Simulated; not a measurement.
Question: Neutral moscovium, 115 electrons, occupied as [Rn] 5f14 6d8 7s2 7p5 (a chosen configuration; the ground configuration is not known). Calculated with a radial shooting solver on a logarithmic mesh with Libxc functionals: non-relativistic Kohn-Sham, PBEsol, spin-polarised, spherical densities, point nucleus; open shells are filled with parallel spins first (spin-orbit coupling, left out, can overturn this in heavy ions); relativity is left out, which matters for an element this heavy. Some entries of the table are withheld. Estimate them.

| orbital | occ. | eigenvalue (eV) | r(max) (bohr) | <r> (bohr) |
|---|---|---|---|---|
| 1s up | 1 | -159646.8 | 0.008726 | 0.01313 |
| 1s down | 1 | -159646.8 | 0.008726 | 0.01313 |
| 2s up | 1 | -28999.06 | 0.04693 | 0.05452 |
| 2s down | 1 | -28998.91 | 0.04693 | 0.05452 |
| 2p up | 3 | -28261.41 | 0.03622 | 0.04586 |
| 2p down | 3 | -28261.28 | 0.03622 | 0.04586 |
| 3s up | 1 | -7902.653 | 0.1252 | 0.1335 |
| 3s down | 1 | -7902.579 | 0.1252 | 0.1335 |
| 3p up | 3 | -7523.369 | 0.1167 | 0.1259 |
| 3p down | 3 | -7523.298 | 0.1167 | 0.1259 |
| 3d up | 5 | -6813.400 | 0.09015 | 0.1082 |
| 3d down | 5 | -6813.300 | 0.09015 | 0.1082 |
| 4s up | 1 | -2280.753 | 0.2654 | 0.2744 |
| 4s down | 1 | -2280.653 | 0.2654 | 0.2744 |
| 4p up | 3 | -2092.181 | 0.2607 | 0.2710 |
| 4p down | 3 | -2092.074 | 0.2607 | 0.2710 |
| 4d up | 5 | -1737.031 | 0.2465 | 0.2617 |
| 4d down | 5 | -1736.907 | 0.2465 | 0.2617 |
| 4f up | 7 | -1235.564 | 0.2011 | 0.2398 |
| 4f down | 7 | -1235.447 | 0.2011 | 0.2398 |
| 5s up | 1 | -588.9555 | 0.5157 | 0.5317 |
| 5s down | 1 | -588.7476 | 0.5157 | 0.5316 |
| 5p up | 3 | -505.0100 | 0.5224 | 0.5426 |
| 5p down | 3 | -504.7977 | 0.5224 | 0.5426 |
| 5d up | 5 | -351.5820 | 0.5359 | 0.5680 |
| 5d down | 5 | -351.3473 | 0.5359 | 0.5679 |
| 5f up | 7 | -152.4832 | 0.5613 | 0.6303 |
| 5f down | 7 | -152.1608 | 0.5613 | 0.6296 |
| 6s up | 1 | -114.9351 | 1.018 | 1.078 |
| 6s down | 1 | -113.6630 | 1.017 | 1.077 |
| 6p up | 3 | -85.2558 | 1.071 | 1.151 |
| 6p down | 3 | -83.9056 | 1.069 | 1.150 |
| 6d up | 5 | -36.5385 | 1.220 | 1.374 |
| 6d down | 3 | -35.1167 | 1.219 | 1.375 |
| 7s up | 1 | -13.2989 | 2.249 | 2.524 |
| 7s down | 1 | -12.4781 | 2.262 | 2.550 |
| 7p up | 3 | -6.5871 | (1) | 3.005 |
| 7p down | 2 | -5.9305 | (2) | 3.060 |

Answer: 
(1) 7p up r(max) (bohr): 2.582
(2) 7p down r(max) (bohr): 2.607

The calculation behind this took 0.31 s of wall time on one thread (processor not recorded).
